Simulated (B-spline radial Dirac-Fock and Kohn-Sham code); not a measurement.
Relativistic shifts of the levels of Hs⁶⁷⁺

System: hassium as Hs⁶⁷⁺ in the configuration [Kr] 4d5 (predicted ground configuration).

Both columns are ΔSCF binding energies of the configuration average from a radial B-spline solver: non-relativistic Hartree-Fock with a point nucleus, and Dirac-Fock with a finite nucleus and the Coulomb interaction alone, averaged over the two j levels with weights 2j+1.

```tsv
shell	Hartree-Fock (eV)	Dirac-Fock (eV)	shift (eV)	shift (%)
1s	144960.1	178536.2	+33576.04	+23.16
2s	29477.4	39132.7	+9655.29	+32.75
2p	28760.5	32196.9	+3436.35	+11.95
3s	10699.0	13367.3	+2668.35	+24.94
3p	10352.4	11431.9	+1079.50	+10.43
3d	9721.9	9758.5	+36.59	+0.38
4s	5260.8	6213.0	+952.14	+18.10
4p	5087.9	5496.0	+408.03	+8.02
4d	4801.3	4854.0	+52.67	+1.10
```

Relativity binds 1s, 2s, 2p, 3s, 3p, 3d, 4s, 4p, 4d more strongly, among those listed most of all 2s in relative terms.

Values without a named source are computed, but for edge energies of neutral atoms, which are taken from tables.
